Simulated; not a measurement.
Reactions of BFH4OSSi, SMILES `F[SiH2]OBS`.

Isolated molecules relaxed with PBE0-D4/def2-TZVP; ΔE leaves out vibrations. CBS: MP2 limit from def2 TZ/QZ plus the TZ coupled-cluster correction, frozen cores. This one scheme is used for every species, atoms too. DFT in def2-TZVPP. Open shells (•) are unrestricted, without spin–orbit coupling. Spin–orbit coupling would lower the free atoms: a little for B, F, O, S, Si. Bonds to Ge are less sure, by a few kJ/mol each and by 10 to 20 or more in all where they break to atoms, as the def2 sets lack core-valence functions. Scalar relativity is left out up to krypton. Each species was taken in one conformer, which may not be the lowest.

```tsv
reaction	CCSD(T)/CBS(def2) (kJ/mol)
`F[SiH2]OBS` + PH₃ → `PBS` + `O[SiH2]F`	?
`F[SiH2]OBS` + `C#CNC` → `C#CN(C)[SiH2]F` + `OBS`	36
`F[SiH2]OBS` + `C[SiH2]F` → `C[SiH](F)BS` + `O[SiH2]F`	130
`F[SiH2]OBS` + `FC[SiH2]F` → `BO[SiH2]F` + `F[SiH2]C(F)S`	?
`F[SiH2]OBS` + `C[O][AlH2]` → `C[O][AlH][BH]S` + `O[SiH2]F`	132
`F[SiH2]OBS` + `C[NH][GeH3]` → `C[N]([GeH3])[SiH2]F` + `OBS`	?
`F[SiH2]OBS` + H–F → `FBS` + `O[SiH2]F`	-9
`F[SiH2]OBS` → B• + F• + 4 H• + O• + S• + Si•	3418
`F[SiH2]OBS` + HCl → `SBCl` + `O[SiH2]F`	32
`F[SiH2]OBS` + `[AlH2][SH]` → `F[SiH2][S][AlH2]` + `OBS`	37
```

Fill in the missing values. (Best estimate.)

Computed: `F[SiH2]OBS` + PH₃ → `PBS` + `O[SiH2]F`: +93.4 kJ/mol; `F[SiH2]OBS` + `FC[SiH2]F` → `BO[SiH2]F` + `F[SiH2]C(F)S`: +116.1 kJ/mol; `F[SiH2]OBS` + `C[NH][GeH3]` → `C[N]([GeH3])[SiH2]F` + `OBS`: +22.9 kJ/mol.

Largest T1 diagnostic: 0.016, for `PBS`.

Wall times of runs on species here (2 to 13 atoms): PBE0-D4/def2-TZVPP single point (22 runs), 0.15 to 11 s each on 2 to 4 threads, plus one NVIDIA H100 GPU for one of the runs; PBE0-D4/def2-TZVP vibrational analysis (18 runs), 1.2 s to 2.8 min each on 2 to 4 threads, plus one NVIDIA H100 GPU for one of the runs. They ran on various AMD EPYC, Arm Neoverse and Intel Xeon processors (where recorded). Some hosts and some GPUs were shared with other jobs. The program was a development build.
